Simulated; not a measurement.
Ce(CH2SiH3)3 (C3H15CeSi3). The state is a doublet with charge 0. Geometry r2SCAN-D4/def2-SVP, basis def2-TZVP.

```csv
run,HOMO (eV),LUMO (eV)
A,-9.08,0.95
B,-6.30,-1.37
C,-3.78,-2.65
D,-7.46,-0.69
E,-3.60,-3.06
```

In the def2 sets Ce takes a core potential; there is no spin–orbit coupling. With an open 4f shell the SCF may have ended on a state above the lowest.

HOMO and LUMO are taken over both spins.

Question: The runs used BHLYP, HF, PBE, PBE0, r2SCAN. Estimate which is which.

Answer: A HF (100 % exact exchange); B PBE0 (25 % exact exchange); C r2SCAN (0 % exact exchange); D BHLYP (50 % exact exchange); E PBE (0 % exact exchange). Exact exchange lowers occupied and raises empty levels; among semilocal functionals meta-GGAs tend to open the gap a little, and such runs are hard to tell apart. The gap grows from 0.54 eV (PBE) to 10.03 eV (HF).

Run times: 5 timed runs behind this (inputs of 22 atoms) took 4.4 to 15 min of wall time each (median 5.8 min), on 4 threads of Intel Xeon at 2.5 GHz. Among them: r2SCAN-D4/def2-TZVP single point, 14 min. The hosts were shared, so the times are rough. The program was a development build.
